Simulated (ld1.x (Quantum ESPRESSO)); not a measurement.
# Rn: one change to a TM potential, before and after

| Item | Value |
| --- | --- |
| Element | Rn (Z = 86) |
| Generator | ld1.x (Quantum ESPRESSO) 7.5 |
| Type | norm-conserving Troullier–Martins (Kleinman–Bylander form) |
| Functional | LDA (PZ) |
| Relativity | scalar-relativistic |
| Frozen core | [Xe] 4f14 5d10 |
| Valence charge | 8 |
| Reference configuration | 6s2 6p5.5 (charge +0.5) |
| Partial waves | 6p (bound): rc 2.05 bohr; 6d channel at 0.4 Ry: rc 2.00 bohr; 6s (bound): rc 1.30 bohr |
| Local potential | the s channel |
| Core correction | a·sin(br)/r model core, default radius (core density twice the valence density) |

All-electron outer shells of the reference configuration (LDA (PZ), scalar-relativistic, ld1.x):

```csv
shell,level (eV),outermost node (bohr),outermost maximum (bohr)
5d,-50.93,0.48,0.94
6s,-26.51,0.90,1.64
6p,-11.91,1.04,2.03
```

Change: wave 6s (bound): rc 1.30 bohr becomes 6s (bound): rc 1.82 bohr.

Cutoffs: the cutoffs (Ry, on a coarse ladder) from which the occupation-weighted sum of valence levels, in a spherical-Bessel basis at the reference potential, stays within 10 and 1 mRy of its value at 400 Ry; they do not see the model core or the augmentation charge, which bear on the density cutoff. Errors are all-electron minus pseudo energies relative to the spin-unpolarised reference configuration.

Problem. How do hardness, ghosts and transferability respond?

Solution. The potential gets softer (120 Ry and 230 Ry → 35 Ry and 60 Ry); both files keep a bound ghost (d); of the 8 tests that both files solve, the error grows in 0 and shrinks in 1 by more than 15 % and 0.3 meV (median size 12.9 → 12.8 meV); the range in which the s phases agree widens (upper end -0.4 → 2.7). A larger radius leaves more room for a smooth pseudo-wave, so fewer plane waves are needed.

```tsv
quantity	base	changed
cutoff, loose	120 Ry	35 Ry
cutoff, tight	230 Ry	60 Ry
loose cutoff by channel (10 mRy a level)	p 15 Ry, s 55 Ry	p 15 Ry, s 30 Ry
bound ghosts	d	d
error for 6s2 6p6, meV [ΔE -4.94 eV]	+2.4	+2.4
error for 6s2 6p5, meV [ΔE 7.01 eV]	-4.0	-3.9
error for 6s2 6p4, meV [ΔE 27.62 eV]	-22	-22
error for 6s2 6p2, meV [ΔE 97.57 eV]	-142	-162
error for 6s2 6p3, meV [ΔE 57.62 eV]	-62	-66
error for 6s1 6p6, meV [ΔE 22.09 eV]	-49	-28
error for 6s2 6p5.5 (spin-polarised), meV [ΔE -0.03 eV]	+0.4	+0.3
error for 6s2 6p5 (spin-polarised), meV [ΔE 6.88 eV]	-2.4	-2.5
s: phases at 2.26 bohr within 0.05 rad from the reference energy up to (Ry; the scan ends near 5)	-0.4	2.7
p: phases at 2.26 bohr within 0.05 rad from the reference energy up to (Ry; the scan ends near 5)	to the end of the scan	3.9
d: phases at 2.26 bohr within 0.05 rad from the reference energy up to (Ry; the scan ends near 5)	1.1	1.1
```

 A true bound ghost makes a file unfit for plane-wave use even where its test errors are small: the radial tests pick states by their node count and pass the ghost by.

Cost: of two timed runs behind this, the shorter took 1.9 s of wall time and the longer 2.7 s, on one thread (processor not recorded).
